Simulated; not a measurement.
N$_{2}$ ··· C$_{6}$H$_{6}$

The pair of N$_{2}$ (SMILES N#N, atoms 1–2) and C$_{6}$H$_{6}$ (SMILES c1ccccc1, atoms 3–14), both closed shells, in one local arrangement (a lower one may exist), relaxed at PBE0-D4/def2-TZVP:

```xyz
14
angstrom
N -0.8344 -0.0984 -2.8597
N 0.2466 -0.1837 -2.9659
C -1.3015 0.3160 0.6100
C -0.3796 1.3430 0.4675
C 0.9708 1.0506 0.3427
C 1.3995 -0.2690 0.3611
C 0.4779 -1.2959 0.5066
C -0.8726 -1.0035 0.6306
H -2.3571 0.5442 0.7039
H -0.7149 2.3739 0.4515
H 1.6911 1.8527 0.2287
H 2.4544 -0.4975 0.2605
H 0.8131 -2.3268 0.5209
H -1.5933 -1.8058 0.7416
```

Basis: def2-TZVPPD, with def2-QZVPPD for the basis limit; cores frozen in the correlated methods. B3LYP uses VWN-RPA correlation. Extrapolation: Hartree–Fock as exp(−7.88 √X), correlation as X^−2.97. Interaction energies count from these two fragments, frozen as in the pair, with the counterpoise correction; negative means bound.

(1) What is the interaction energy by CCSD(T) at an estimated basis limit (MP2 extrapolated from triple and quadruple zeta, plus CCSD(T) − MP2 in triple zeta)? (To be estimated.)

No T1 diagnostic of these runs exceeds 0.014. The restricted Hartree–Fock reference is unstable towards an unrestricted one at one or more of these structures.

## Answers

(1) By the calculation: -6.1 kJ/mol. Hartree–Fock alone gives 4.2 kJ/mol at the basis limit, so without correlation the pair would not bind at this distance. It counts from the two fragments frozen as in the pair.

The same quantity by other methods in triple zeta, and each one's difference from that estimate:
```tsv
method	E_int (kJ/mol)	difference
PBE-D4	-6.4	-0.2
revPBE-D4	-3.1	3.0
BLYP-D4	-4.2	1.9
r2SCAN-D4	-6.4	-0.2
B97M-V	-6.4	-0.3
PBE0-D4	-6.1	0.1
B3LYP-D4	-5.3	0.9
HSE06-D4	-6.0	0.1
wB97X-V	-6.7	-0.6
wB97M-V	-6.4	-0.3
B2PLYP	-1.5	4.7
HF	4.1	10.3
MP2	-8.1	-2.0
CCSD	-3.8	2.4
CCSD(T)	-5.3	0.8
```
Differences are method less estimate.

Basis-set superposition shift (counterpoise-corrected less uncorrected): CCSD(T) 2.8; MP2 2.9; HF 0.3; PBE0-D4 0.3; wB97M-V 0.4 kJ/mol.

For scale, one of the runs: CCSD(T)/def2-TZVPPD, 398 basis functions, launched by `dft run in.yaml --threads 2 --pin off --events-out ev --progress --plain --max-ram 22528MiB --backend cuda --devices 0, --max-vram 18GiB`. Hardware: 2 CPU threads of an AMD EPYC 7R13 and a share of one NVIDIA H100, shared host. Wall time 11 s; peak host memory 0.99 GiB.
